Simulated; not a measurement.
Species: Sb I. Configuration: [Kr] 4d10 5s2 5p3. Calculated with a radial shooting solver on a logarithmic mesh with Libxc functionals: scalar-relativistic Kohn-Sham, r2SCAN, spin-polarised, spherical densities, finite nucleus; open shells are filled with parallel spins first (spin-orbit coupling, left out, can overturn this in heavy ions); meta-GGA in the generalised Kohn-Sham scheme; Fermi nuclear charge, rms radius 4.6802 fm.

Radial electron density D(r) = 4 pi r^2 rho(r):

```
   r/bohr * D(r) (the largest magnitude, 84.8, reaches the edge; | marks zero)
 0.004871 |             *
 0.006549 |                   *
 0.008735 |                           *
  0.01174 |                                   *
  0.01566 |                                        *
  0.02089 |                                          *
  0.02809 |                                       *
  0.03746 |                                    *
  0.05037 |                                       *
  0.06718 |                                                 *
   0.0896 |                                                      *
   0.1205 |                                              *
   0.1607 |                                     *
    0.216 |                                          *
   0.2881 |                                           *
   0.3843 |                          *
   0.5167 |             *
   0.6891 |               *
   0.9265 |             *
    1.236 |      *
    1.661 |  *
    2.216 | *
    2.955 |*
    3.973 *
      5.3 *
    7.125 *
    9.503 *
```

D(r) has 4 maxima, at r = 0.0199, 0.0882, 0.258, 0.752 bohr, and minima at 0.0390, 0.169, 0.546 bohr, inside which lie 1.99, 11.20, 28.92 electrons.

Time and hardware: the calculation behind this took 0.27 s on one thread (processor not recorded).
